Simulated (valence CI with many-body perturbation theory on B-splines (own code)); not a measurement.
Rf⁸¹⁺: key properties

Level of theory: relativistic CI+MBPT: five valence electrons over a frozen Dirac-Fock core [Ar], a basis of 7 s, 7 p, 8 d, 6 f, 4 g, 1 h functions for each j, with the one-electron correlation potential Σ1 (screened to all orders), the two-electron term Σ2, the three-electron term Σ3, Breit, model QED; selected single and double excitations, second order for the rest (own B-spline code, finite nucleus).

The last digits are not significant, and no measured levels were compared; by estimate large intervals hold to a few tenths of a per cent, small ones and those within an open d or f shell to about a per cent. The list stops below the first excitations out of the core. Only levels of the ground parity were solved; by the run's estimate the other parity begins above the list, which can be wrong where configurations are misplaced.

Levels are named by their leading jj configuration (3d3/2^4 stands for four electrons in 3d with j = 3/2), which in mixed levels can hold well under half, so a name can repeat and another be missing.

Rates and lifetimes use the calculated energies. Strong lines usually hold to 10 to 20 %, long lifetimes can be off by a factor of two.

Problem. What is the ground level?

Solution. (3d3/2^4 3d5/2) J=5/2, composition 29 % 3d5 2D + 21 % 3d5 2F + 21 % 3d5 4P, g = 1.197.

Problem. How well does LS coupling describe the low levels?

Solution. Among the lowest 9 levels the leading LS term, summed over configurations, holds 36 % on average. For single configurations the figures are 36 % in LS and 100 % in jj coupling. Terms mix most in the J = 5/2 level at 24.534 Ry, where the leading one holds 27 %.

Problem. What is the ionisation energy?

Solution. 11179 eV; NIST lists 11180 ± 160 eV (theoretical).

Cost: the run behind this took 76 s on one thread of Arm Neoverse V1. The host was shared, so the time is rough.
